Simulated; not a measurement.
Coulomb parameter of the 5f shell of the nobelium ion No+ in the model configuration [Rn] 5f12.5 7s1 7p1.5, as a second difference U = [E(n + 0.5) + E(n - 0.5) - 2 E(n)] / (0.5)^2 with all orbitals relaxed. "Bare": the charge of the atom changes with n. "Screened": the 7p shell takes up the change at fixed total charge, which measures U(5f,5f) + U(7p,7p) - 2 U(5f,7p). Method: scalar-relativistic Kohn-Sham, PBE, spin-unpolarised, spherical densities, point nucleus; computed with a radial shooting solver on a logarithmic mesh with Libxc functionals.

| case | configuration | E - E(n) (eV) |
|---|---|---|
| start | [Rn] 5f12.5 7s1 7p1.5 | 0.000 |
| bare +0.5 | [Rn] 5f13 7s1 7p1.5 | -10.825 |
| bare -0.5 | [Rn] 5f12 7s1 7p1.5 | 14.485 |
| screened +0.5 | [Rn] 5f13 7s1 7p1 | -7.975 |
| screened -0.5 | [Rn] 5f12 7s1 7p2 | 9.744 |

U(bare) = 14.640 eV, U(screened by 7p) = 7.078 eV, against the Slater integral F0(5f,5f) = 24.893 eV with frozen orbitals.

Time and hardware: 5 timed runs behind this needed 0.21 to 0.22 s of wall time each (median 0.22 s), on one thread (processor not recorded).
